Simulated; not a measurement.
System: CsCl, net charge 0, singlet state. 
Structure (B3LYP-D3(BJ)/def2-TZVP minimum search):
SMILES: [Cl-].[Cs+]
```xyz
2

Cs     0.0000     0.0000    -0.6988
Cl     0.0000     0.0000     2.2608
```

Property: vertical electron affinity (to the doublet state of charge -1; a negative value means that the extra electron is unbound and the number depends on the basis; each state is the SCF solution reached for its spin), in eV. Cores are frozen in the correlated levels unless marked. Open shells are spin-unrestricted. No spin-orbit coupling. The frozen core is the preceding noble-gas configuration, with the filled d and f shells of earlier blocks. The outer core of K, Ca and their heavier congeners is not correlated, a term that matters for these elements. Past Kr the def2 sets carry scalar-relativistic core potentials. Anions need diffuse functions: def2-D sets add few. 

```tsv
level	program	vertical electron affinity (eV)
r2SCAN/def2-TZVPD	unnamed code	(withheld)
B3LYP/def2-TZVPD	unnamed code	0.48
BHLYP/def2-TZVPD	unnamed code	0.37
wB97M-V/def2-TZVPD	unnamed code	0.25
wB97X/def2-TZVPD	unnamed code	0.30
CCSD/def2-SVPD	unnamed code	0.30
CCSD/def2-TZVPPD	unnamed code	(withheld)
CCSD/def2-QZVPPD	unnamed code	0.30
```

Problem. Fill in the missing entries.

Solution. 
- r2SCAN/def2-TZVPD, vertical electron affinity (eV): 0.38
- CCSD/def2-TZVPPD, vertical electron affinity (eV): 0.27
